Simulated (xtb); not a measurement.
Input for xtb:
```
$ xtb mol.xyz --gfn 1 --chrg 1 --ohess --json

# file mol.xyz
11

O     -0.12196456    -0.11943116     1.32799784
C     -0.00798184    -0.01099008     0.06880575
C      0.07373480     1.28361169    -0.60229975
C      0.04849087    -1.25339967    -0.69585394
H     -0.32280816     2.10426178    -0.00494255
H      0.33273813    -2.09663446    -0.06823236
H     -0.40234208     1.26246429    -1.58195675
H      1.13051027     1.50223461    -0.79778580
H      0.69259699    -1.16845430    -1.56935464
H     -0.95587967    -1.46687807    -1.07995797
H     -0.18456204     0.70312382     1.85433503
```

Task: What does this run give for the harmonic frequencies (imaginary ones negative), HOMO-LUMO gap, zero-point energy?

Result: 
| Quantity | Result |
|---|---|
| harmonic frequencies (imaginary ones negative) | 78, 123, 365, 439, 476, 650, 826, 875, 947, 999, 1026, 1050, 1292, 1306, 1339, 1363, 1371, 1391, 1420, 1543, 2977, 2984, 3046, 3049, 3089, 3098, 3424 cm⁻¹ |
| HOMO-LUMO gap | 4.65 eV |
| zero-point energy | 58.0 kcal/mol |
